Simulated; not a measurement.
U LIII, 40 electrons, occupied as [Kr] 4d4. Calculated with a radial shooting solver on a logarithmic mesh with Libxc functionals: scalar-relativistic Kohn-Sham, PBE, spin-unpolarised, spherical densities, point nucleus.

Normalised radial functions P(r) = r R(r), r in bohr:

```
   r/bohr * 3p, o 4d (the largest magnitude, 2.83, reaches the edge; | marks zero, & curves that meet)
0.0006953                             &
0.0008769                             &
 0.001115                             &
 0.001417                             &
 0.001802                             o*
 0.002272                             o*
 0.002888                             o*
 0.003672                             o *
 0.004668                             o *
 0.005886                             o  *
 0.007483                             o    *
 0.009513                             o     *
  0.01209                             o       *
  0.01525                             |o         *
  0.01939                             |o           *
  0.02465                             | o             *
  0.03133                             |   o           *
  0.03951                             |     o        *
  0.05023                             |       o *
  0.06386                             *          o
  0.08118                  *          |            o
   0.1024        *                    |           o
   0.1301  *                          |      o
   0.1654    *                      o |
   0.2103           *     o           |
   0.2652          o         *        |
   0.3372          o               *  |
   0.4286                o           *|
   0.5449                       o     *
   0.6872                           o *
   0.8736                             &
```

3p: eigenvalue -7081.3 eV, 1 radial node at r = 0.0645 bohr, <r> = 0.150 bohr, 90 % of the charge inside 0.224 bohr. 4d: eigenvalue -3008.6 eV, 1 radial node at r = 0.159 bohr, <r> = 0.308 bohr, 90 % of the charge inside 0.448 bohr.

Timing: the run behind this took 0.12 s on one thread (processor not recorded).
